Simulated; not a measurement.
CrCl hexadecafluorophthalocyanine (CrC₃₂N₈ClF₁₆). Charge 0, multiplicity 2. Geometry PBE-D4/def2-SVP; atoms count from 1.

```xyz
58

F    -6.4871   -4.1194    1.6312
C    -5.2492   -3.8204    1.2397
C    -4.4198   -4.8564    0.7491
F    -4.9042   -6.0965    0.6950
C    -3.1053   -4.5913    0.3233
F    -2.3579   -5.5916   -0.1334
C    -2.6420   -3.2716    0.4047
C    -3.4740   -2.2321    0.8961
C    -4.7845   -2.4947    1.3169
F    -5.5960   -1.5494    1.7818
C    -2.6884   -1.0088    0.8398
N    -3.1509    0.1692    1.2218
C    -2.4440    1.2841    1.1527
N    -1.1383    1.4299    0.7016
C    -0.7907    2.7697    0.7992
N     0.3586    3.3309    0.4635
C     1.3725    2.6550   -0.0500
N     1.4367    1.2933   -0.3093
C     2.6810    1.0123   -0.8593
N     3.1407   -0.1645   -1.2484
C     2.4364   -1.2806   -1.1724
N     1.1459   -1.4334   -0.6817
C     0.7938   -2.7712   -0.7909
N    -0.3521   -3.3339   -0.4464
C    -1.3692   -2.6565    0.0585
N    -1.4290   -1.2969    0.3293
C     1.8998   -3.5123   -1.3789
C     2.0610   -4.8651   -1.7059
F     1.1147   -5.7756   -1.4976
C     3.2835   -5.2647   -2.2763
F     3.4859   -6.5412   -2.6003
C     4.3158   -4.3274   -2.5166
F     5.4560   -4.7526   -3.0590
C     4.1511   -2.9684   -2.1920
F     5.1447   -2.1189   -2.4358
C     2.9348   -2.5719   -1.6205
C     3.4485    2.2440   -0.9627
C     4.7363    2.5170   -1.4427
F     5.5388    1.5759   -1.9309
C     5.1879    3.8487   -1.3997
F     6.4064    4.1568   -1.8419
C     4.3657    4.8814   -0.8905
F     4.8372    6.1275   -0.8699
C     3.0713    4.6070   -0.4122
F     2.3285    5.6052    0.0566
C     2.6242    3.2798   -0.4513
C    -1.9179    3.5207    1.3317
C    -2.0955    4.8811    1.6160
F    -1.1445    5.7894    1.4199
C    -3.3382    5.2900    2.1336
F    -3.5536    6.5725    2.4237
C    -4.3776    4.3560    2.3552
F    -5.5375    4.7902    2.8465
C    -4.1997    2.9909    2.0652
F    -5.2022    2.1455    2.2857
C    -2.9606    2.5839    1.5532
Cr    0.0931   -0.0431    0.2430
Cl    0.8592   -0.3977    2.2423
```

Single mean-field runs in def2-SVP are fitted with def2-universal-jkfit. The charge 0 doublet is spin-contaminated (final ⟨S²⟩ up to 1.76, 0.75 for a pure state). At PBE0-D4/def2-SVP a quartet of charge 0 lies 1.04 eV below the doublet, each at its own geometry.

Estimate the Mulliken populations from the PBE0/def2-SVP orbitals of the program.


```json
{"atom": "F1", "charge (e)": "-0.17", "spin (α − β)": "0.00", "d electrons": "–"}
{"atom": "C2", "charge (e)": "0.16", "spin (α − β)": "0.00", "d electrons": "–"}
{"atom": "C3", "charge (e)": "0.16", "spin (α − β)": "0.00", "d electrons": "–"}
{"atom": "F4", "charge (e)": "-0.17", "spin (α − β)": "0.00", "d electrons": "–"}
{"atom": "C5", "charge (e)": "0.22", "spin (α − β)": "0.00", "d electrons": "–"}
{"atom": "F6", "charge (e)": "-0.16", "spin (α − β)": "0.00", "d electrons": "–"}
{"atom": "C7", "charge (e)": "-0.05", "spin (α − β)": "0.00", "d electrons": "–"}
{"atom": "C8", "charge (e)": "-0.05", "spin (α − β)": "0.01", "d electrons": "–"}
{"atom": "C9", "charge (e)": "0.22", "spin (α − β)": "0.00", "d electrons": "–"}
{"atom": "F10", "charge (e)": "-0.16", "spin (α − β)": "0.00", "d electrons": "–"}
{"atom": "C11", "charge (e)": "0.20", "spin (α − β)": "0.01", "d electrons": "–"}
{"atom": "N12", "charge (e)": "-0.09", "spin (α − β)": "0.00", "d electrons": "–"}
{"atom": "C13", "charge (e)": "0.20", "spin (α − β)": "0.00", "d electrons": "–"}
{"atom": "N14", "charge (e)": "-0.46", "spin (α − β)": "-0.02", "d electrons": "–"}
{"atom": "C15", "charge (e)": "0.20", "spin (α − β)": "0.00", "d electrons": "–"}
{"atom": "N16", "charge (e)": "-0.09", "spin (α − β)": "0.00", "d electrons": "–"}
{"atom": "C17", "charge (e)": "0.20", "spin (α − β)": "0.01", "d electrons": "–"}
{"atom": "N18", "charge (e)": "-0.46", "spin (α − β)": "-0.03", "d electrons": "–"}
{"atom": "C19", "charge (e)": "0.20", "spin (α − β)": "0.01", "d electrons": "–"}
{"atom": "N20", "charge (e)": "-0.09", "spin (α − β)": "0.00", "d electrons": "–"}
{"atom": "C21", "charge (e)": "0.20", "spin (α − β)": "0.00", "d electrons": "–"}
{"atom": "N22", "charge (e)": "-0.46", "spin (α − β)": "-0.02", "d electrons": "–"}
{"atom": "C23", "charge (e)": "0.20", "spin (α − β)": "0.00", "d electrons": "–"}
{"atom": "N24", "charge (e)": "-0.09", "spin (α − β)": "0.00", "d electrons": "–"}
{"atom": "C25", "charge (e)": "0.20", "spin (α − β)": "0.01", "d electrons": "–"}
{"atom": "N26", "charge (e)": "-0.46", "spin (α − β)": "-0.03", "d electrons": "–"}
{"atom": "C27", "charge (e)": "-0.05", "spin (α − β)": "-0.01", "d electrons": "–"}
{"atom": "C28", "charge (e)": "0.22", "spin (α − β)": "0.00", "d electrons": "–"}
{"atom": "F29", "charge (e)": "-0.16", "spin (α − β)": "0.00", "d electrons": "–"}
{"atom": "C30", "charge (e)": "0.16", "spin (α − β)": "0.00", "d electrons": "–"}
{"atom": "F31", "charge (e)": "-0.17", "spin (α − β)": "0.00", "d electrons": "–"}
{"atom": "C32", "charge (e)": "0.16", "spin (α − β)": "0.00", "d electrons": "–"}
{"atom": "F33", "charge (e)": "-0.17", "spin (α − β)": "0.00", "d electrons": "–"}
{"atom": "C34", "charge (e)": "0.22", "spin (α − β)": "0.00", "d electrons": "–"}
{"atom": "F35", "charge (e)": "-0.16", "spin (α − β)": "0.00", "d electrons": "–"}
{"atom": "C36", "charge (e)": "-0.05", "spin (α − β)": "0.00", "d electrons": "–"}
{"atom": "C37", "charge (e)": "-0.05", "spin (α − β)": "0.01", "d electrons": "–"}
{"atom": "C38", "charge (e)": "0.22", "spin (α − β)": "0.00", "d electrons": "–"}
{"atom": "F39", "charge (e)": "-0.16", "spin (α − β)": "0.00", "d electrons": "–"}
{"atom": "C40", "charge (e)": "0.16", "spin (α − β)": "0.00", "d electrons": "–"}
{"atom": "F41", "charge (e)": "-0.17", "spin (α − β)": "0.00", "d electrons": "–"}
{"atom": "C42", "charge (e)": "0.16", "spin (α − β)": "0.00", "d electrons": "–"}
{"atom": "F43", "charge (e)": "-0.17", "spin (α − β)": "0.00", "d electrons": "–"}
{"atom": "C44", "charge (e)": "0.22", "spin (α − β)": "0.00", "d electrons": "–"}
{"atom": "F45", "charge (e)": "-0.16", "spin (α − β)": "0.00", "d electrons": "–"}
{"atom": "C46", "charge (e)": "-0.05", "spin (α − β)": "0.00", "d electrons": "–"}
{"atom": "C47", "charge (e)": "-0.05", "spin (α − β)": "-0.01", "d electrons": "–"}
{"atom": "C48", "charge (e)": "0.22", "spin (α − β)": "0.00", "d electrons": "–"}
{"atom": "F49", "charge (e)": "-0.16", "spin (α − β)": "0.00", "d electrons": "–"}
{"atom": "C50", "charge (e)": "0.16", "spin (α − β)": "0.00", "d electrons": "–"}
{"atom": "F51", "charge (e)": "-0.17", "spin (α − β)": "0.00", "d electrons": "–"}
{"atom": "C52", "charge (e)": "0.16", "spin (α − β)": "0.00", "d electrons": "–"}
{"atom": "F53", "charge (e)": "-0.17", "spin (α − β)": "0.00", "d electrons": "–"}
{"atom": "C54", "charge (e)": "0.22", "spin (α − β)": "0.00", "d electrons": "–"}
{"atom": "F55", "charge (e)": "-0.16", "spin (α − β)": "0.00", "d electrons": "–"}
{"atom": "C56", "charge (e)": "-0.05", "spin (α − β)": "0.00", "d electrons": "–"}
{"atom": "Cr57", "charge (e)": "0.77", "spin (α − β)": "1.13", "d electrons": "4.43"}
{"atom": "Cl58", "charge (e)": "-0.19", "spin (α − β)": "-0.06", "d electrons": "–"}
```
Mulliken values depend strongly on the basis.

Where does the spin sit?

Summed by element: F 0.00, C 0.03, N -0.10, Cr 1.13, Cl -0.06, of 1 unpaired in all. Largest on single atoms: Cr57 1.13, Cl58 -0.06, N18 -0.03.

And the Mayer bond orders between heavy atoms (over 0.3, the first 40 of 69)?

N14–Cr57 0.58 (1.97 Å); N18–Cr57 0.57 (1.97 Å); N22–Cr57 0.58 (1.97 Å); N26–Cr57 0.57 (1.97 Å); Cr57–Cl58 1.22 (2.17 Å); F1–C2 1.11 (1.33 Å); C2–C3 1.26 (1.41 Å); C2–C9 1.28 (1.41 Å); C3–F4 1.11 (1.33 Å); C3–C5 1.28 (1.41 Å); C5–F6 1.19 (1.33 Å); C5–C7 1.25 (1.40 Å); C7–C8 1.36 (1.42 Å); C7–C25 1.07 (1.46 Å); C8–C9 1.25 (1.40 Å); C8–C11 1.07 (1.45 Å); C9–F10 1.19 (1.33 Å); C11–N12 1.59 (1.32 Å); C11–N26 1.19 (1.39 Å); N12–C13 1.59 (1.32 Å); C13–N14 1.19 (1.39 Å); C13–C56 1.07 (1.45 Å); N14–C15 1.19 (1.39 Å); C15–N16 1.59 (1.32 Å); C15–C47 1.07 (1.46 Å); N16–C17 1.59 (1.32 Å); C17–N18 1.19 (1.39 Å); C17–C46 1.07 (1.46 Å); N18–C19 1.19 (1.39 Å); C19–N20 1.59 (1.32 Å); C19–C37 1.07 (1.45 Å); N20–C21 1.59 (1.32 Å); C21–N22 1.19 (1.39 Å); C21–C36 1.07 (1.45 Å); N22–C23 1.19 (1.39 Å); C23–N24 1.59 (1.32 Å); C23–C27 1.07 (1.46 Å); N24–C25 1.59 (1.32 Å); C25–N26 1.19 (1.39 Å); C27–C28 1.25 (1.40 Å).
